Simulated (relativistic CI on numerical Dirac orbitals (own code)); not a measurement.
## One change at a time: Lv¹¹⁴⁺

Base calculation: Dirac-Coulomb-Breit CI, KLI orbitals optimised for each configuration, QED by a radiative potential, unscaled Slater integrals.

Configurations in the expansion: 1s2, 1s 2s, 1s 2p, 1s 3s, 1s 3p, 1s 3d, 1s 4s, 1s 4p, 1s 4d, 1s 4f, 1s 5s, 1s 5p, 1s 5d, 1s 5f, 1s 5g, 1s 6s, 1s 6p, 1s 6d, 2s2. Levels of other configurations are missing.

Variants: (1) one mean potential for all configurations. Shifts of the energy above 1s2 1S_0, in eV, for the lowest level and the first level of each name with at least 55 % of one term (blank where a level changes its place among those of its configuration and J or its character, or is not in the variant):

```tsv
Level	Base	Δ(1)
1s2 1S_0	0	0
1s 2p 3P°_1	169758	-5
1s 2s 3S_1	169887	-4
1s 2p 3P°_0	170107	-6
1s 2s 1S_0	170441	0
1s 2p 3P°_2	184723	-5
1s 2p 1P°_1	184801	-4
1s 3p 3P°_1	206139	-5
1s 3s 3S_1	206190	-5
1s 3p 3P°_0	206222	-6
1s 3s 1S_0	206332	-4
1s 3d 3D_2	210593	-5
1s 3p 3P°_2	210594	-5
1s 3d 3D_1	210609	-5
1s 3p 1P°_1	210620	-5
1s 3d 3D_3	211488	-5
1s 3d 1D_2	211497	-5
1s 4p 3P°_1	218128	-5
1s 4s 3S_1	218150	-5
1s 4p 3P°_0	218160	-5
1s 4s 1S_0	218205	-5
1s 4p 3P°_2	219958	-5
```

At this charge energies of transitions that change n are usually good to better than 1 %, and those within a shell (Δn = 0) to a few per cent.

Ionisation energy from the two ground configurations alone: base 231887 eV.

LS names give the leading component of a level, which can be under half, so a name can repeat, a term be missing and a line seem to break the LS rules.

Time and hardware: of two timed runs behind this, the shorter took 1.8 s of wall time and the longer 2 s, on one thread (processor not recorded).
